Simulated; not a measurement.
All-electron atom: Np90+ in [He] 2s1.

All-electron calculation, scalar-relativistic Kohn-Sham, PBE, spin-unpolarised, spherical densities, point nucleus; without spin polarisation the odd electron is poorly described. Program: a radial shooting solver on a logarithmic mesh with Libxc functionals.

Energy parts (hartree):
| part | energy |
|---|---|
| total | -11144.9575 |
| kinetic | 15031.8602 |
| electron-nucleus | -26293.7019 |
| Hartree | 200.1325 |
| exchange-correlation | -83.2483 |

Orbitals (lengths in bohr, moments of r in powers of bohr; r(max) is where P^2 peaks):
\begin{tabular}{lrrrr}
orbital & occ. & eigenvalue (hartree) & <1/r> & r(max) \\ \hline
1s & 2 & -4865.337 & 125.9 & 0.007936 \\
2s & 1 & -1236.277 & 30.89 & 0.04630 \\
\end{tabular}

The highest occupied level is 2s at -33641 eV. Summed over all electrons, <r^2> = 0.003999 bohr^2, which gives a Langevin (diamagnetic) susceptibility term of -0.00317 x 10^-6 cm^3/mol.

Run time: the calculation behind this took 0.02 s on one thread (processor not recorded).
